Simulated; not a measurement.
Results of a calculation; reference values are marked as such.
Db XI, 95 electrons, occupied as [Rn] 5f9 (the NIST ground configuration).

Code: a radial shooting solver on a logarithmic mesh with Libxc functionals. Model: scalar-relativistic Kohn-Sham, BLYP, spin-polarised, spherical densities, finite nucleus; open shells are filled with parallel spins first (spin-orbit coupling, left out, can overturn this in heavy ions); Fermi nuclear charge, rms radius 5.96 fm (estimated from 0.836 A^(1/3) + 0.57 fm).

Energy parts (hartree):
part                        energy
total                  -39421.2881
kinetic                 49627.8477
electron-nucleus      -102164.4015
Hartree                 13712.8797
exchange-correlation     -597.6139

Orbitals (lengths in bohr, moments of r in powers of bohr; <r^-3> diverges for s and p1/2; r(90%) holds 90 % of the orbital's charge):
orbital  occ.  eigenvalue (hartree)  <1/r>  <r^-3>  r(90%)
1s up       1             -5946.716  159.7       -  0.0208
1s down     1             -5946.716  159.7       -  0.0208
2s up       1             -1178.985  37.73       -  0.0730
2s down     1             -1178.983  37.73       -  0.0730
2p up       3             -925.5500  28.72   85370  0.0743
2p down     3             -925.5481  28.72   85370  0.0743
3s up       1             -314.8450  13.66       -   0.177
3s down     1             -314.8026  13.66       -   0.177
3p up       3             -246.4817  11.20   21850   0.192
3p down     3             -246.4356  11.20   21850   0.192
3d up       5             -199.0482  10.19    2102   0.181
3d down     5             -199.0112  10.19    2103   0.181
4s up       1             -91.11638  5.993       -   0.367
4s down     1             -91.08950  5.992       -   0.367
4p up       3             -68.90759  5.041    6156   0.408
4p down     3             -68.88554  5.041    6155   0.408
4d up       5             -50.83088  4.534   553.5   0.431
4d down     5             -50.80571  4.534   553.4   0.431
4f up       7             -33.17675  4.191   129.2   0.428
4f down     7             -33.13646  4.191   129.2   0.428
5s up       1             -26.79706  2.814       -   0.722
5s down     1             -26.67787  2.821       -   0.721
5p up       3             -19.50593  2.365    1687   0.827
5p down     3             -19.35969  2.370    1695   0.826
5d up       5             -13.06079  2.023   133.0   0.951
5d down     5             -12.90339  2.025   133.4   0.952
5f up       7              -7.00695  1.613   22.08    1.20
5f down     2              -6.85667  1.607   21.95    1.21
6s up       1              -8.84150  1.314       -    1.44
6s down     1              -8.73284  1.305       -    1.45
6p up       3              -6.71400  1.082   394.1    1.71
6p down     3              -6.63912  1.072   384.7    1.72

The highest occupied level is 6p down at -180.66 eV. Spin moment in Bohr magnetons: 5. For comparison, the ionisation energy in NIST's Atomic Spectra Database is 196 eV (theoretical). In exact Kohn-Sham theory the highest level is minus the ionisation energy, but local and semilocal functionals leave it too shallow, through self-interaction and a potential that decays too fast; potentials with the right tail come closer. Summed over all electrons, <r^2> = 30.10 bohr^2, which gives a Langevin (diamagnetic) susceptibility term of -23.8 x 10^-6 cm^3/mol. The density falls to 0.001 e/bohr^3 at r = 2.53 bohr. The electron density at the nucleus is 2.138e+07 e/bohr^3 (large components only). The spin density at the nucleus is -36.8 e/bohr^3 (1s 0.1, 2s -8.7, 3s -58.3, 4s 53.3, 5s -156.8, 6s 133.7).

Timing: the run behind this needed 0.33 s on one thread (processor not recorded).
